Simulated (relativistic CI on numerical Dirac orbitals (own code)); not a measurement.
Computed by Dirac-Coulomb-Breit CI, orbitals from a KLI potential per configuration, model QED (radiative potential, 1s self-energy scaled to tabulated hydrogen-like ionisation energies), unscaled Slater integrals (own radial code, finite nucleus).

The strongest absorption lines from the ground level of an ion, among the configurations computed and to levels below about 220 eV (vacuum wavelength in Å, gf): 62.982 (6), 63.113 (9.3), 64.061 (7.5), 69.217 (0.58), 71.205 (0.58), 79.558 (1.1), 79.648 (0.9), 81.460 (1.1).

Question: Which ion is it?
A. Fm²⁹⁺
B. Lr³²⁺
C. Bk²⁶⁺
D. Sg³⁵⁺

Answer: A. Fm²⁹⁺ has 71 electrons and the ground level 5s2.5p6.5d3 4F_3/2; the strongest line goes to 5s2.5p6.5d2.5f 2F°_5/2. The pattern of lines fixes the number of electrons, and along that sequence the line energies rise steadily with the charge (about as its square where n changes within one kind of shell, about linearly where n is kept but much faster in heavy ions where fine structure, which grows about as Z⁴, sets the gap, and irregularly where shells cross), which fixes Z. Configurations outside the model, such as inner-shell arrays, can give stronger lines. At this charge energies of transitions that change n are usually good to better than 1 %, and those within a shell (Δn = 0) to a few per cent. Terms inside the open d or f shell come out 10 to 20 % too wide with unscaled integrals.

LS names give the leading component of a level, which can be under half, so a name can repeat, a term be missing and a line seem to break the LS rules.

The run behind this took 3.8 s (wall time) on one thread of Intel Xeon Platinum 8375C (Ice Lake). The host was shared with other jobs, which can slow a run.
